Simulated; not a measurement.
The numbers below are computed, except where a source is named.
Question: All-electron atom: Am53+ in [Kr] 4d6. Code: a radial shooting solver on a logarithmic mesh with Libxc functionals. Model: scalar-relativistic Kohn-Sham, r2SCAN, spin-polarised, spherical densities, finite nucleus; open shells are filled with parallel spins first (spin-orbit coupling, left out, can overturn this in heavy ions); meta-GGA in the generalised Kohn-Sham scheme; Fermi nuclear charge, rms radius 5.9048 fm. Some entries of the table are withheld. Estimate them.

orbital  occ.  eigenvalue (eV)  <r> (bohr)
1s up       1        -128306.7     0.01301
1s down     1        -128306.7     0.01301
2s up       1        -26571.61     0.05457
2s down     1        -26562.45     0.05456
2p up       3        -22324.67     0.05129
2p down     3        -22316.88     0.05128
3s up       1        -8780.483      0.1396
3s down     1        -8778.359      0.1395
3p up       3        -7598.412      0.1439
3p down     3        -7595.613      0.1439
3d up       5        -6643.846      0.1308
3d down     5        -6637.338      0.1308
4s up       1        -3994.085      0.2831
4s down     1        -3974.229      0.2833
4p up       3        -3566.005         (1)
4p down     3        -3546.623         (2)
4d up       5              (3)      0.2971
4d down     1              (4)      0.2974
5s up       0        -2241.767      0.4879
5s down     0        -2230.066      0.4892
5p up       0        -2049.903      0.5157
5p down     0        -2038.850      0.5175

Answer: 
(1) 4p up <r> (bohr): 0.2983
(2) 4p down <r> (bohr): 0.2986
(3) 4d up eigenvalue (eV): -3184.202
(4) 4d down eigenvalue (eV): -3164.510

Cost: the calculation behind this took 0.22 s of wall time on one thread (processor not recorded).
